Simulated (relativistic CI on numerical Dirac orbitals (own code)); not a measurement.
# Og37+: q coefficients and field-shift factors

Method of calculation: Dirac-Coulomb-Breit CI, separate exchange-only KLI orbitals for each configuration, derivatives by finite differences, unscaled Slater integrals, QED left out (own radial code, finite nucleus).

Configurations in the expansion (outside the closed core [Xe] 4f14): 5d¹⁰5f6s², 5d¹⁰5f²6s, 5d¹⁰5f6s6p, 5d⁹5f²6s², 5d¹⁰6s²6p. Double excitations out of closed p, d and f shells are left out; levels of such configurations are missing from the list, as are those of other unlisted configurations, and high levels can miss mixing partners.

With x = (α/α₀)² − 1 an excitation energy changes as ω = ω₀ + qx; K = 2q/ω₀ is the relative enhancement. Terms are leading LS components, so labels can repeat. The field-shift factor is F = δν/δ⟨r²⟩ for the transition from the lowest level.

Lowest level 5d¹⁰5f²6s ⁴H7/2.

| Level | ω₀ (cm⁻¹) | q (cm⁻¹) | K | F (GHz/fm²) |
| --- | --- | --- | --- | --- |
| 5d¹⁰5f²6s ⁴H9/2 | 11487 | 10910 | 1.9 | -99.9 |
| 5d¹⁰5f²6s ⁴F3/2 | 22193 | 1788 | 0.161 | 0.665 |
| 5d¹⁰5f²6s ⁴F5/2 | 30625 | 8672 | 0.566 | -72.8 |
| 5d¹⁰5f²6s ⁴P1/2 | 83293 | 8806 | 0.211 | -20.5 |
| 5d¹⁰5f²6s ⁴H11/2 | 104606 | 88980 | 1.7 | 78.2 |
| 5d¹⁰5f²6s ⁴H9/2 | 107585 | 88000 | 1.64 | 63.4 |
| 5d¹⁰5f²6s ⁴F7/2 | 111609 | 83830 | 1.5 | 113 |
| 5d¹⁰5f²6s ²H9/2 | 120860 | 99170 | 1.64 | -33.1 |
| 5d¹⁰5f²6s ⁴F5/2 | 122472 | 91730 | 1.5 | 23.1 |
| 5d¹⁰5f²6s ²F7/2 | 127147 | 99720 | 1.57 | -37.2 |
| 5d¹⁰5f²6s ²I13/2 | 143458 | 95330 | 1.33 | 81.4 |
| 5d¹⁰5f²6s ⁴P5/2 | 147085 | 93780 | 1.28 | 19.8 |
| 5d¹⁰5f²6s ⁴P3/2 | 147584 | 85010 | 1.15 | 98.5 |
| 5d¹⁰5f²6s ²I11/2 | 152210 | 99660 | 1.31 | -16.1 |
| 5d¹⁰5f²6s ²P3/2 | 162803 | 97960 | 1.2 | -4.46 |
| 5d¹⁰5f²6s ²P1/2 | 173901 | 103900 | 1.2 | -87.1 |
| 5d¹⁰5f²6s ⁴H13/2 | 217988 | 165100 | 1.51 | 181 |
| 5d¹⁰5f²6s ⁴F9/2 | 220043 | 173700 | 1.58 | 180 |
| 5d¹⁰5f²6s ²H11/2 | 233297 | 187500 | 1.61 | 24 |
| 5d¹⁰5f²6s ²F7/2 | 233770 | 189100 | 1.62 | 32.2 |
| 5d¹⁰5f²6s ²D5/2 | 253309 | 173800 | 1.37 | 174 |
| 5d¹⁰5f²6s ²P3/2 | 264123 | 183900 | 1.39 | 49.3 |
| 5d¹⁰5f6s² ²F°5/2 | 286841 | -2.6e+06 | -18.1 | 24600 |

At this charge transitions that keep the count of f electrons are usually good to a few per cent. Terms inside the open d or f shell come out 10 to 20 % too wide with unscaled integrals. Levels that differ in their count of f electrons can be misplaced by several ten thousand cm⁻¹, since the correlation energy of f electrons is missing or only estimated; rates across such gaps can be off by orders of magnitude.
